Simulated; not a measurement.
C$_{4}$H$_{4}$N (SMILES [c]1cc[nH]c1), doublet (typed; the unrestricted solution is spin-contaminated), geometry from GFN2-xTB, with bond 1-2 at 3.0 times its length.

Here is a job for the program.
Input:
```yaml
crystal:
  periodic: [false, false, false]
  atoms:
    - {symbol: H, position_ang: [-0.04449721, 0.00289461, 4.08654067]}
    - {symbol: N, position_ang: [-0.01100368, 0.03722541, 1.06501021]}
    - {symbol: C, position_ang: [0.01577759, 1.15962534, 0.28207507]}
    - {symbol: C, position_ang: [-0.02026850, -1.06664492, 0.26860244]}
    - {symbol: C, position_ang: [0.02280243, 0.72853871, -1.00533804]}
    - {symbol: C, position_ang: [0.00054728, -0.66735377, -1.04553609]}
    - {symbol: H, position_ang: [0.02721740, 2.14433730, 0.70122733]}
    - {symbol: H, position_ang: [-0.04086179, -2.05616890, 0.68202308]}
    - {symbol: H, position_ang: [-0.00031443, -1.29952021, -1.90932923]}
basis:
  gaussian:
    orbitals: STO-3G
hamiltonian:
  xc: pbe0
magnetization: {spin_polarized: true, initial_magnetization: 1}
scf: {lower_state_search: standard}
```

Problem. What does this run give for the total energy, <S^2>, number of basis functions?

Solution. 
The total energy comes out as -206.4164 Eh and the <S^2> is 1.786. The number of basis functions is 29.

Problem. Roughly what does it cost on one core?

Solution. roughly 29 core-seconds.
